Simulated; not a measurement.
System: cyclopentaneselenol, C$_{5}$H$_{10}$Se, net charge 0, singlet state. 
Geometry from a B3LYP-D3(BJ)/def2-TZVP optimisation:
```
C
H 1 1.0904
C 1 1.5253 2 110.30
H 3 1.0904 1 112.99 2 -47.45
H 3 1.0925 4 107.65 1 120.59
C 1 1.5305 2 110.04 3 113.61
H 6 1.0895 1 112.55 2 41.94
H 6 1.0931 7 107.38 1 -120.35
C 3 1.5377 4 113.33 5 122.79
H 9 1.0900 3 112.08 4 -83.31
H 9 1.0916 10 106.96 3 -120.49
C 6 1.5477 7 113.14 8 -121.67
H 12 1.0899 6 110.80 7 99.20
H 12 1.0902 13 106.80 6 120.92
Se 1 1.9763 2 106.68 3 -126.31
H 15 1.4724 1 95.27 2 59.63
```
Charge 0, spin multiplicity 1.

Dipole moments at this geometry, in debye (magnitudes).

| level | program | dipole (D) |
|---|---|---|
| SVWN5/def2-TZVPD | unnamed code | 1.81 |
| PBE/def2-TZVPD | unnamed code | 1.80 |
| BLYP/def2-TZVPD | unnamed code | 1.76 |
| revPBE/def2-TZVPD | unnamed code | ? |
| r2SCAN/def2-TZVPD | unnamed code | 1.87 |
| B97M-V/def2-TZVPD | unnamed code | 1.79 |
| B3LYP/def2-TZVPD | unnamed code | 1.80 |
| PBE0/def2-TZVPD | unnamed code | 1.84 |
| r2SCANh/def2-TZVPD | unnamed code | 1.88 |
| r2SCAN0/def2-TZVPD | unnamed code | 1.89 |
| HSE06/def2-TZVPD | unnamed code | 1.84 |
| wB97X-V/def2-TZVPD | unnamed code | 1.82 |
| CCSD(T)/aug-cc-pVDZ | unnamed code | ? |

**Question.** What belongs in the gaps?

**Answer.** 
- revPBE/def2-TZVPD, dipole (D): 1.80
- CCSD(T)/aug-cc-pVDZ, dipole (D): 1.75
